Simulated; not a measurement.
`[SiH3]C1=CC1` + `BNC` → `BN(C)[SiH3]` + `C1=CC1` at 298.15 K and 1 bar (ligand exchange at the Si–C bond).

Gas-phase electronic energies from the program, PBE0-D4/def2-TZVP geometries. CCSD(T)/CBS adds triple-zeta CCSD(T) − MP2 to the extrapolated MP2 energy (def2 sets, frozen cores). This one scheme is used for every species.

| species | CCSD(T)/CBS energy (Eh) | H − E (kJ/mol) | S (J/(mol·K)) |
| --- | --- | --- | --- |
| `[SiH3]C1=CC1` | -406.74864 | 206.4 | 308.0 |
| `BNC` | -121.18426 | 215.2 | 268.0 |
| `BN(C)[SiH3]` | -411.47782 | 259.5 | 321.7 |
| `C1=CC1` | -116.45901 | 159.0 | 242.5 |

H − E and S are ideal-gas, rigid-rotor, harmonic terms from PBE0-D4/def2-TZVP. 1 Eh = 2625.50 kJ/mol, R = 8.31446 J/(mol·K).

Task: By hand: ΔE, ΔH, ΔS and ΔG.

Result: ΔE = (-411.47782) + (-116.45901) − (-406.74864) − (-121.18426) = -0.00393 Eh = -10.3 kJ/mol. Δ(H − E) = 259.5 + 159.0 − 206.4 − 215.2 = -3.1, so ΔH = -13.4 kJ/mol. ΔS = 321.7 + 242.5 − 308.0 − 268.0 = -11.8 J/(mol·K). ΔG = -13.4 − 298.15 × (-11.8)/1000 = -9.9 kJ/mol.

Task: By hand: the equilibrium constant, and the temperature at which ΔG would vanish if ΔH and ΔS stayed fixed.

Result: log₁₀ K = −ΔG/(RT ln 10) = 1.7. ΔG = 0 at ΔH/ΔS = 1136 K, though so small a ΔS makes that figure unsure.

The number of gas molecules stays the same, so ΔS is small and ΔH decides. A doubt of 5 kJ/mol in ΔE shifts log₁₀ K by 0.9 here. These are equilibria of isolated gas molecules and say nothing of rates. Largest T1 diagnostic: 0.012 (customary marks: 0.02 for closed shells, 0.045 for open ones).

Wall-clock times of runs on species here (7 to 12 atoms): PBE0-D4/def2-TZVP relaxation (4 runs), 1.4 to 52 s each; PBE0-D4/def2-TZVP vibrational analysis (4 runs), 9.5 s to 3.8 min each. They ran on 2 to 4 threads of various AMD EPYC and Arm Neoverse processors (where recorded). Some hosts were shared, so the times are rough. The program was a development build.
